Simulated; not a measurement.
Values are calculated unless marked as measured or tabulated.
The silicon ion Si2+, 12 electrons, occupied as [Ne] 3s2. Code: a radial shooting solver on a logarithmic mesh with Libxc functionals. Model: scalar-relativistic Kohn-Sham, PBE, spin-polarised, spherical densities, point nucleus.

Radial electron density D(r) = 4 pi r^2 rho(r):

r (bohr),D(r) (e/bohr)
0.01047,1.862
0.01181,2.278
0.01321,2.737
0.01489,3.315
0.01679,3.991
0.01893,4.773
0.02134,5.665
0.02406,6.667
0.02713,7.771
0.03035,8.880
0.03421,10.13
0.03858,11.39
0.04349,12.63
0.04904,13.76
0.05529,14.72
0.06234,15.43
0.06973,15.79
0.07862,15.82
0.08864,15.44
0.09995,14.69
0.1127,13.64
0.1271,12.44
0.1433,11.25
0.1602,10.34
0.1807,9.742
0.2037,9.665
0.2297,10.13
0.259,11.06
0.292,12.23
0.3292,13.36
0.3682,14.10
0.4151,14.31
0.4681,13.79
0.5278,12.53
0.595,10.68
0.6709,8.521
0.7564,6.361
0.8461,4.591
0.954,3.133
1.076,2.180
1.213,1.668
1.367,1.459
1.542,1.388
1.738,1.319
1.944,1.186
2.192,0.9617
2.472,0.6949
2.787,0.4431
3.142,0.2473
3.543,0.1193
3.994,0.04887
4.468,0.01800
5.037,0.005062
5.68,0.001136
6.404,0.0001989

D(r) has 2 maxima, at r = 0.0743, 0.405 bohr, and minima at 0.196 bohr, inside which lie 2.20 electrons.

The run behind this took 0.09 s (wall time) on one thread (processor not recorded).
